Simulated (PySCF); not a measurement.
PySCF input file for C4H8BN, SMILES CB1C=N[C@H]1C, PBE/pcSseg-1. Geometry: PBE0-D3(BJ)/def2-SVP. The structure was generated by enumeration; whether it is a known compound was not checked.

```python
import numpy as np
from pyscf import gto, scf, dft
from pyscf.prop.nmr import rks as nmr

mol = gto.M(
    atom='''
    C     1.96901349   -0.48463077   -0.48995842
    B     0.77056260    0.01795993    0.37919314
    C     0.30806693    1.41995815    0.78944180
    N    -0.83161384    1.11044360    0.24039544
    C    -0.76939053   -0.38421748    0.36383619
    C    -1.41601662   -1.16290070   -0.75621337
    H     1.68038086   -0.43503224   -1.55500816
    H     2.89127220    0.10033068   -0.36433997
    H     2.18514324   -1.54547894   -0.28306501
    H     0.61002706    2.45642607    0.98188667
    H    -1.19065184   -0.65160760    1.34246555
    H    -1.27753369   -2.24353243   -0.59954742
    H    -0.98178083   -0.90819010   -1.73506053
    H    -2.49841286   -0.96507569   -0.80870222
    ''',
    basis='pcSseg-1',
    charge=0,
    spin=0,
    max_memory=1600,
    verbose=3,
)
mf = dft.RKS(mol, xc='pbe')
mf.grids.level = 3
mf.conv_tol = 1e-10
mf.max_cycle = 100
mf.kernel()
n = nmr.NMR(mf)
n.verbose = 2
n.max_cycle_cphf = 60
sigma = n.kernel()
print('atom   isotropic/ppm   span/ppm')
for i, s in enumerate(sigma):
    w = np.linalg.eigvalsh((s + s.T) / 2)
    print(f'{mol.atom_symbol(i):2s}{i + 1:3d} {w.mean():14.3f} {w[2] - w[0]:11.3f}')
```

Output:

```
converged SCF energy = -236.441954797971
atom   isotropic/ppm   span/ppm
C   1        181.125      25.733
B   2         66.971     112.389
C   3        -36.446     269.682
N   4       -180.437     830.421
C   5        105.532      80.233
C   6        162.674      28.958
H   7         31.133       9.718
H   8         30.531      10.040
H   9         30.544       9.033
H  10         21.611       7.869
H  11         27.133       9.045
H  12         30.078       8.678
H  13         30.301       7.801
H  14         29.201       9.199
```

Self-consistency was reached.
